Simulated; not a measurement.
`BN([SiH3])[SiH2]C` + `[SH][GaH2]` → `C[SiH2][S][GaH2]` + `BN[SiH3]` at 298.15 K and 1 bar (ligand exchange at the Si–N bond).

Calculated with an electronic-structure code (gas phase, PBE0-D4/def2-TZVP geometries, no zero-point term in ΔE). CBS: MP2 limit from def2 TZ/QZ plus the TZ coupled-cluster correction, frozen cores. For Ga outer-core shells are correlated without core-valence functions, which leaves a few kJ/mol of doubt a bond. Scalar relativity is left out up to krypton. One conformer a species, not always the lowest.

| species | CCSD(T)/CBS energy (Eh) | H − E (kJ/mol) | S (J/(mol·K)) |
| --- | --- | --- | --- |
| `BN([SiH3])[SiH2]C` | -701.80462 | 308.1 | 381.4 |
| `[SH][GaH2]` | -2323.53734 | 73.1 | 277.9 |
| `C[SiH2][S][GaH2]` | -2653.11950 | 206.7 | 372.9 |
| `BN[SiH3]` | -372.22946 | 182.4 | 292.7 |

H − E and S are ideal-gas, rigid-rotor, harmonic terms from PBE0-D4/def2-TZVP, for one conformer and one mirror image of each species. 1 Eh = 2625.50 kJ/mol, R = 8.31446 J/(mol·K).

**Question.** By hand: ΔE, ΔH, ΔS and ΔG.

**Answer.** ΔE = (-2653.11950) + (-372.22946) − (-701.80462) − (-2323.53734) = -0.00700 Eh = -18.4 kJ/mol. Δ(H − E) = 206.7 + 182.4 − 308.1 − 73.1 = 7.9, so ΔH = -10.5 kJ/mol. ΔS = 372.9 + 292.7 − 381.4 − 277.9 = 6.3 J/(mol·K). ΔG = -10.5 − 298.15 × (6.3)/1000 = -12.4 kJ/mol.

**Question.** By hand: the equilibrium constant, and the temperature at which ΔG would vanish if ΔH and ΔS stayed fixed.

**Answer.** log₁₀ K = −ΔG/(RT ln 10) = 2.2. ΔH and −TΔS have one sign here, so there is no such temperature.

The number of gas molecules stays the same, so ΔS is small and ΔH decides. A doubt of 5 kJ/mol in ΔE shifts log₁₀ K by 0.9 here. Other conformers and mirror images would add mixing entropy, several J/(mol·K) or more a flexible species. Modes under 60 cm⁻¹, often nearly free rotors, make the harmonic entropy too high. These are equilibria of isolated gas molecules and say nothing of rates. Largest T1 diagnostic: 0.013 (customary marks: 0.02 for closed shells, 0.045 for open ones).

ΔS is within the doubt of such terms, so its sign, and with it that verdict, could turn.

Wall-clock times of runs on species here (5 to 15 atoms): PBE0-D4/def2-TZVP relaxation (4 runs), 8.5 to 24 s each on 2 to 4 threads, plus one NVIDIA H100 GPU for 2 of the runs; PBE0-D4/def2-TZVP vibrational analysis (4 runs), 30 to 90 s each on 2 to 4 threads, plus one NVIDIA H100 GPU for 2 of the runs. They ran on AMD EPYC 7R13 or Arm Neoverse V2 (where recorded). Some hosts and some GPUs were shared, and the program was a development build.
